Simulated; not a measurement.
One change: `C[SiH2][SiH2]Br` becomes `C[SiH2][SiH2][SiH2]F`.

PBE0-D4/def2-TZVP geometries, multiplicity 1. Each molecule was computed in one conformer, which needn't be the lowest.

Scalar relativity is left out up to krypton.

```tsv
property	`C[SiH2][SiH2]Br`
size of the dipole moment (ωB97M-V/def2-TZVPP) / D	1.71
LUMO energy (PBE/def2-TZVPP) / eV	-1.50
HOMO energy (B3LYP/def2-TZVPP) / eV	-7.57
HOMO–LUMO gap (PBE0/def2-TZVPP) / eV	7.13
HOMO energy (ωB97M-V/def2-TZVPP) / eV	-9.84
size of the dipole moment (B3LYP/def2-TZVPP) / D	1.67
```

(1) Give the same properties after the change, and the shifts. (An estimate is asked.)

Answers

(1) The program gave:
```tsv
property	`C[SiH2][SiH2][SiH2]F`	shift
size of the dipole moment (ωB97M-V/def2-TZVPP) / D	0.64	-1.07
LUMO energy (PBE/def2-TZVPP) / eV	-1.56	-0.06
HOMO energy (B3LYP/def2-TZVPP) / eV	-7.63	-0.06
HOMO–LUMO gap (PBE0/def2-TZVPP) / eV	7.10	-0.03
HOMO energy (ωB97M-V/def2-TZVPP) / eV	-9.80	0.04
size of the dipole moment (B3LYP/def2-TZVPP) / D	0.66	-1.01
```

Dipoles are sizes alone; their direction can turn.

B3LYP here is the variant with VWN-RPA as its local correlation; programs differ in this.

Spin–orbit coupling is left out; it splits and shifts lone-pair levels of the heavy atoms by tenths of an eV.

Positive LUMOs are unbound, so they and the gaps depend on the basis.

Wall times of runs on species here (11 to 14 atoms): PBE0-D4/def2-TZVPP single point (2 runs), 2.1 to 4.3 s each on 2 to 4 threads, plus one NVIDIA H100 GPU for one of the runs; PBE0-D4/def2-TZVP relaxation (2 runs), 32 to 36 s each on 2 to 4 threads, plus one NVIDIA H100 GPU for one of the runs. They ran on AMD EPYC 7R13 or Arm Neoverse V1. The hosts and some GPUs were shared with other jobs. The program was a development build.
